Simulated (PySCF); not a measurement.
H₂BCl₂N (SMILES NB(Cl)Cl), singlet, geometry from GFN2-xTB; HF/6-31G, C-PCM(2-propanol) (PySCF).

PySCF was given this input:
```python
from pyscf import gto, scf, solvent

mol = gto.Mole()
mol.atom = '''
    B    -0.21500876    0.17235440   -0.17656584
    Cl    1.34322240   -0.19892530   -0.84011027
    Cl   -0.64162874   -0.36348322    1.41626109
    N    -1.12546632    0.90219152   -0.92423631
    H    -2.04242288    1.14585877   -0.58951495
    H    -0.93136134    1.23797347   -1.85256556
'''
mol.basis = '6-31g'
mol.verbose = 4
mol.build()

mf = scf.RHF(mol)
mf = mf.PCM()
mf.with_solvent.method = 'C-PCM'
mf.with_solvent.eps = 19.264
mf.kernel()
```

Q: Write the output that PySCF gives for this input, abridged.

A: 
```
PySCF version 2.14.0

[INPUT] verbose = 4
[INPUT] num. atoms = 6
[INPUT] num. electrons = 48
[INPUT] charge = 0
[INPUT] spin (= nelec alpha-beta = 2S) = 0
[INPUT] symmetry False subgroup None
[INPUT] Mole.unit = angstrom
[INPUT] Symbol           X                Y                Z      unit          X                Y                Z       unit  Magmom
[INPUT]  1 B     -0.215008760000   0.172354400000  -0.176565840000 AA   -0.406307670782   0.325702612364  -0.333661080554 Bohr   0.0
[INPUT]  2 Cl     1.343222400000  -0.198925300000  -0.840110270000 AA    2.538322460381  -0.375914336247  -1.587578324734 Bohr   0.0
[INPUT]  3 Cl    -0.641628740000  -0.363483220000   1.416261090000 AA   -1.212502592250  -0.686883736675   2.676345580978 Bohr   0.0
[INPUT]  4 N     -1.125466320000   0.902191520000  -0.924236310000 AA   -2.126823107222   1.704894884705  -1.746553500279 Bohr   0.0
[INPUT]  5 H     -2.042422880000   1.145858770000  -0.589514950000 AA   -3.859619873745   2.165359252731  -1.114021801837 Bohr   0.0
[INPUT]  6 H     -0.931361340000   1.237973470000  -1.852565560000 AA   -1.760017855608   2.339430807777  -3.500841536202 Bohr   0.0

nuclear repulsion = 184.003035104789
number of shells = 28
number of NR pGTOs = 144
number of NR cGTOs = 48
basis = 6-31g
ecp = {}

******** <class 'pyscf.solvent._attach_solvent.PCMRHF'> ********
method = PCMRHF
initial guess = minao
damping factor = 0
level_shift factor = 0
DIIS = <class 'pyscf.scf.diis.CDIIS'>
diis_start_cycle = 1
diis_space = 8
diis_damp = 0
SCF conv_tol = 1e-09
SCF conv_tol_grad = None
SCF max_cycles = 50
direct_scf = True
direct_scf_tol = 1e-13
******** <class 'pyscf.solvent.pcm.PCM'> (In testing) ********

WARN: PCM is an experimental feature. It is still in testing.
Features and APIs may be changed in the future.

lebedev_order = 29 (302 grids per sphere)
eps = 19.264
frozen = False
Set gradient conv threshold to 3.16228e-05
Initial guess from minao.
PCM E_diel = -0.000160482734439466
Solvent Energy = -0.000160482734439466
init E= -1000.07410434283
  HOMO = -0.313603892051725  LUMO = 0.12885859187463  gap/eV = 12.04002
PCM E_diel = -0.0129591730253125
Solvent Energy = -0.0129591730253125
cycle= 1 E= -999.281150486666  delta_E= 0.793  |g|= 0.364  |ddm|= 2.36
  HOMO = -0.443229183632241  LUMO = 0.118815777390375  gap/eV = 15.29402
PCM E_diel = -0.00981335068520809
Solvent Energy = -0.00981335068520809
cycle= 2 E= -999.327536033984  delta_E= -0.0464  |g|= 0.113  |ddm|= 0.79
  HOMO = -0.435015840063534  LUMO = 0.16077071516306  gap/eV = 16.21218
PCM E_diel = -0.0100839783282415
Solvent Energy = -0.0100839783282415
cycle= 3 E= -999.331614700195  delta_E= -0.00408  |g|= 0.0249  |ddm|= 0.202
  HOMO = -0.43002590464005  LUMO = 0.161681007929699  gap/eV = 16.10117
PCM E_diel = -0.0100923848585556
Solvent Energy = -0.0100923848585556
cycle= 4 E= -999.331904924833  delta_E= -0.00029  |g|= 0.00638  |ddm|= 0.0641
  HOMO = -0.431744114520783  LUMO = 0.160643877180265  gap/eV = 16.11970
PCM E_diel = -0.0101002519220837
Solvent Energy = -0.0101002519220837
cycle= 5 E= -999.331916902361  delta_E= -1.2e-05  |g|= 0.00176  |ddm|= 0.00871
  HOMO = -0.431414766893515  LUMO = 0.160794735416169  gap/eV = 16.11484
PCM E_diel = -0.0101291315508521
Solvent Energy = -0.0101291315508521
cycle= 6 E= -999.331919175369  delta_E= -2.27e-06  |g|= 0.000552  |ddm|= 0.00555
  HOMO = -0.431336639077141  LUMO = 0.160912823469063  gap/eV = 16.11593
PCM E_diel = -0.0101364302022502
Solvent Energy = -0.0101364302022502
cycle= 7 E= -999.331919394471  delta_E= -2.19e-07  |g|= 0.000146  |ddm|= 0.00145
  HOMO = -0.431327181305668  LUMO = 0.160906542934759  gap/eV = 16.11550
PCM E_diel = -0.010139783350213
Solvent Energy = -0.010139783350213
cycle= 8 E= -999.331919415194  delta_E= -2.07e-08  |g|= 3.34e-05  |ddm|= 0.000461
  HOMO = -0.431323991312205  LUMO = 0.160907489106171  gap/eV = 16.11544
PCM E_diel = -0.0101405356462676
Solvent Energy = -0.0101405356462676
cycle= 9 E= -999.331919416103  delta_E= -9.09e-10  |g|= 7.02e-06  |ddm|= 9.47e-05
  HOMO = -0.431324198906394  LUMO = 0.160907057680278  gap/eV = 16.11543
PCM E_diel = -0.0101406599043921
Solvent Energy = -0.0101406599043921
Extra cycle  E= -999.331919416145  delta_E= -4.21e-11  |g|= 3.09e-06  |ddm|= 1.37e-05
converged SCF energy = -999.331919416145
```
